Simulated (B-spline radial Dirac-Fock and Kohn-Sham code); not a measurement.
**Scattering functions of Np⁷⁹⁺**

System: neptunium as Np⁷⁹⁺, configuration [Ne] 3s2 3p2.

Calculated with a radial B-spline solver, using configuration-average Dirac-Fock orbitals. f₀ is the Fourier transform of the spherical electron density, S the Waller-Hartree incoherent function, and s = sin θ/λ.

```csv
s (Å⁻¹),f₀,S
0,14.000,0.000
0.09,13.993,0.009
0.11,13.990,0.013
0.14,13.984,0.022
0.17,13.976,0.032
0.2,13.967,0.044
0.25,13.948,0.069
0.3,13.926,0.099
0.37,13.888,0.150
0.45,13.834,0.220
0.54,13.763,0.314
0.66,13.649,0.463
0.8,13.490,0.667
0.98,13.248,0.971
1.19,12.918,1.372
1.45,12.453,1.917
1.76,11.837,2.597
2.14,11.035,3.420
2.6,10.059,4.336
3.17,8.933,5.305
3.85,7.792,6.249
4.69,6.695,7.209
5.7,5.700,8.197
```

f₀ starts at the number of electrons, 14, and has fallen to half at s ≈ 4.46 Å⁻¹. The sum of ⟨r²⟩ over the electrons is 0.1122 bohr².
